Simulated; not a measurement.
Two structures of C2H7AlO2, closed shell, reached by relaxing down either side of one saddle point (PBE0-D4/def2-TZVP). Energies are electronic, without zero-point energy. Computed with an electronic-structure code (basis: def2-TZVPP and def2-QZVPP); correlated methods freeze the cores. Extrapolation: Hartree–Fock as exp(−7.88 √X), correlation as X^−2.97. First:

```xyz
12
angstrom
Al -0.0948 1.1125 0.5057
C 0.7912 -0.5707 0.0802
C -0.0152 -1.5504 -0.7723
O -1.6635 1.5155 -0.0122
H -2.2061 0.9381 -0.5455
O 0.7236 2.2602 1.4462
H 1.7417 -0.3311 -0.4118
H 1.0834 -1.0412 1.0269
H 0.5389 -2.4720 -0.9738
H -0.9496 -1.8404 -0.2835
H -0.2826 -1.1206 -1.7418
H 0.3328 3.1001 1.6821
```

Second:

```xyz
12
angstrom
Al -0.1741 1.9455 0.3952
C 0.1930 -0.2690 -0.8456
C 0.1109 -1.6268 -0.1797
O -0.0109 3.1345 -0.6609
H -0.7841 0.2457 -0.8013
O -0.4249 1.0439 1.8001
H 0.4235 -0.3018 -1.9112
H 1.0180 0.3264 -0.4136
H 1.0582 -2.1603 -0.2742
H -0.1212 -1.5249 0.8808
H -0.6653 -2.2373 -0.6441
H -0.6232 1.4243 2.6545
```

Q: Which bonds change from the first to the second?

A: C₂H₇AlO₂ ([CH3][CH2][Al]([OH])[OH]) → AlHO₂ ([O][Al][OH]) + C₂H₆ (CC); bonds formed: C2–H5; bonds broken: Al1–C2, O4–H5.

Q: Give the saddle point's structure and its height above each. (Judge from chemistry; the value comes from the calculation.)

A: The calculation gives: 68.45 kcal/mol above the first and 14.84 kcal/mol above the second (CCSD(T) at an estimated basis limit (MP2 extrapolated from triple and quadruple zeta, plus CCSD(T) − MP2 in triple zeta)).
```
12
angstrom
Al -0.3366 1.4327 0.4349
C 0.5308 -0.1809 -0.6886
C -0.1460 -1.4852 -0.2793
O -1.0966 1.9819 -0.8965
H -0.2869 0.7658 -1.1078
O 0.1292 1.3225 2.0445
H 0.9511 -0.2414 -1.6961
H 1.4174 0.0270 -0.0648
H 0.5196 -2.3436 -0.3981
H -0.4648 -1.4723 0.7675
H -1.0349 -1.6630 -0.8880
H -0.1823 1.8564 2.7724
```

T1 diagnostic: at most 0.020.

Labels in which every atom is bracketed show which atoms are joined, not bond orders.

For scale, one of the runs: CCSD(T)/def2-TZVPP, 264 basis functions, launched by `dft run in.yaml --threads 8 --pin off --events-out ev --progress --plain --max-ram 19148MiB`. The run took 120 s on 8 CPU threads of an Arm Neoverse V1 (shared host), with 6.6 GiB of host memory at its peak.
